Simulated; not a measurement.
The same path of BF2H + Cl (5 atoms, charge 0, multiplicity 2) was run twice with different band settings. Lost on the way: B1–H2. Made: H2–Cl5.

Computed with UKS BHLYP-D4/def2-SVP.

Relaxed end points:

```xyz
5
Properties=species:S:1:pos:R:3
B 0.000 0.000 -0.079
H 0.000 0.000 1.115
F 1.119 0.000 -0.746
F -1.119 0.000 -0.746
Cl 0.000 0.000 3.686
```

```xyz
5
Properties=species:S:1:pos:R:3
B 0.000 -0.006 -0.217
H 0.000 -0.010 1.914
F 1.133 0.005 -0.840
F -1.133 0.005 -0.840
Cl 0.000 0.005 3.212
```

Common settings: movable images 7; climbing image yes; spring 5.0 eV/Å²; start path through a guess of the saddle point; force threshold 0.05 eV/Å; iteration limit 60; end points relaxed.

| run | optimiser | largest step |
| --- | --- | --- |
| 1 | quadratic models (default) | default |
| 2 | fire | 0.5 Å |

**Question.** What does each run give, and how far can it be trusted?

**Answer.** Run 1: converged after 24 iterations, highest image 0.565 eV above the first end. The top lies less than 8 meV above the higher end, about what the thresholds resolve: that end is a shoulder or a very shallow well. A vibrational analysis at the climbing image gives one clearly imaginary mode, 110i cm⁻¹: a first-order saddle point.
Run 2: converged after 31 iterations, highest image 0.565 eV above the first end. The top lies less than 8 meV above the higher end, about what the thresholds resolve: that end is a shoulder or a very shallow well. Another band between the same ends (7 images) ends at a top of the same energy, where a vibrational analysis finds 1 clearly imaginary mode.

Wall times: BHLYP-D4/def2-SVP relaxation (2 runs, 5 atoms), 18 to 21 s each; BHLYP-D4/def2-SVP vibrational analysis, 49 s; BHLYP-D4/def2-SVP path search (2 runs, 5 atoms), 10 to 12 min each. They ran on one thread of Arm Neoverse V1. Launch command: `dft run input.yaml --threads 1 --pin off --max-ram 2048MiB --backend cpu --events-out ev --progress --plain --runs-dir out`. Each time covers all that its run computed. The hosts were shared, so the times are rough. The program was a development build.
